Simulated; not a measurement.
Mulliken charges of CH₅FNY (`[CH3][Y]([NH2])[F]`) from ωB97M-V/def2-TZVPP (PBE0-D4/def2-TZVP geometry).

| atom | x (Å) | y (Å) | z (Å) | charge (e) |
| --- | --- | --- | --- | --- |
| C1 | -0.824 | 1.463 | 0.556 | -0.689 |
| Y2 | -0.420 | -0.649 | -0.442 | 1.123 |
| N3 | 1.568 | -1.422 | -0.353 | -0.478 |
| F4 | -1.903 | -1.665 | -1.331 | -0.481 |
| H5 | -1.243 | 2.197 | -0.147 | 0.115 |
| H6 | -1.544 | 1.412 | 1.384 | 0.115 |
| H7 | 0.085 | 1.920 | 0.970 | 0.112 |
| H8 | 1.920 | -2.298 | -0.719 | 0.092 |
| H9 | 2.360 | -0.959 | 0.081 | 0.090 |

Task: By hand: the dipole of these point charges (1 e Å = 4.8032 D).

Result: Σ q r = (0.340, 0.076, 0.122) e Å, of length 0.369 e Å = 1.77 D.

Task: How does the dipole of the full density compare? (Best estimate.)

Result: the program gave: (0.382, -0.061, 0.061) e Å, 1.88 D; the point charges give 0.94 times that, at 23° from its direction.

Point charges leave out the atoms' own dipoles, such as those of lone pairs, and Mulliken's split depends on the basis, so the two needn't agree.

Wall times of runs on this molecule (9 atoms): PBE0-D4/def2-TZVPP single point, 2.1 s; B97M-V/def2-TZVPP single point, 8 s; PBE0-D4/def2-TZVP relaxation, 45 s; PBE0-D4/def2-TZVP vibrational analysis, 75 s. They ran on 4 threads of Arm Neoverse V1. The hosts were shared, so the times are rough. The program was a development build.
